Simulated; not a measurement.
Task: The mean radii <r> (bohr) of the occupied orbitals of an atom or ion are listed with their occupations. Calculated with a radial shooting solver on a logarithmic mesh with Libxc functionals: Dirac Kohn-Sham, BLYP, spin-unpolarised, spherical densities, finite nucleus; Fermi nuclear charge, rms radius of each element as measured or else 0.836 A^(1/3) + 0.57 fm.

orbital  occ.      <r>
1s1/2       2  0.01529
2s1/2       2  0.06359
2p1/2       2  0.05195
2p3/2       4  0.06125
3s1/2       2   0.1653
3p1/2       2   0.1559
3p3/2       4   0.1728
3d3/2       4   0.1497
3d5/2       6   0.1548
4s1/2       2   0.3630
4p1/2       2   0.3630
4p3/2       4   0.3979
4d3/2       4   0.3994
4d5/2       6   0.4104
4f5/2       6   0.4129
4f7/2       8   0.4186
5s1/2       2   0.7778
5p1/2       2   0.8166
5p3/2       4   0.8914
5d3/2       3    1.012
5d5/2       4    1.036

Name the element and its charge.

Result: Z = 85, astatine, charge +10: At10+ in [Xe] 4f14 5d(3/2: 3, 5/2: 4). The 1s radius gives Z: for a bare nucleus <r> = (2 gamma + 1)/(2Z) with gamma = sqrt(1 - (Z/c)^2), 0.01511 bohr for Z = 85, and screening makes it slightly larger (0.01529 here). The occupations add up to 75, and the charge is Z minus that.

Time and hardware: the run behind this took 0.17 s on one thread (processor not recorded).
